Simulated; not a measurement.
Ionisation of neutral americium, [Rn] 5f7 7s2, to [Rn] 5f7 7s1 as the strength of local exchange is varied. Method: non-relativistic Kohn-Sham, Slater X-alpha exchange (alpha = 2/3 is LDA exchange), no correlation, spin-unpolarised, spherical densities, point nucleus; relativity is left out, which matters for an element this heavy; computed with a radial shooting solver on a logarithmic mesh with Libxc functionals.

| alpha | E(Am) (hartree) | exchange (hartree) | IE (eV) | -e of the level emptied (eV) | <r> of it (bohr) |
|---|---|---|---|---|---|
| 0.667 | -27679.8097 | -438.5274 | 4.747 | 2.593 (7s) | 4.873 |
| 0.701 | -27702.1727 | -461.2633 | 4.894 | 2.726 (7s) | 4.821 |
| 0.765 | -27744.3180 | -504.1599 | 5.178 | 2.984 (7s) | 4.726 |
| 0.851 | -27801.0539 | -562.0071 | 5.571 | 3.345 (7s) | 4.607 |
| 0.91 | -27840.0458 | -601.8286 | 5.848 | 3.602 (7s) | 4.529 |
| 0.96 | -27873.1332 | -635.6619 | 6.088 | 3.825 (7s) | 4.466 |

NIST Atomic Spectra Database: 5.974 eV (measured). The Delta-SCF value meets it near alpha = 0.94. Relativity is left out here, which matters for elements this heavy. Spin polarisation and multiplet splitting are left out, so open shells lie too high by an amount that depends on their filling.

Beside tabulated values, note that spin-unpolarised runs miss the spin-polarisation part of the exchange energy of open shells.

Cost: 12 timed runs behind this took 0.17 to 0.2 s of wall time each (median 0.17 s), on one thread (processor not recorded).
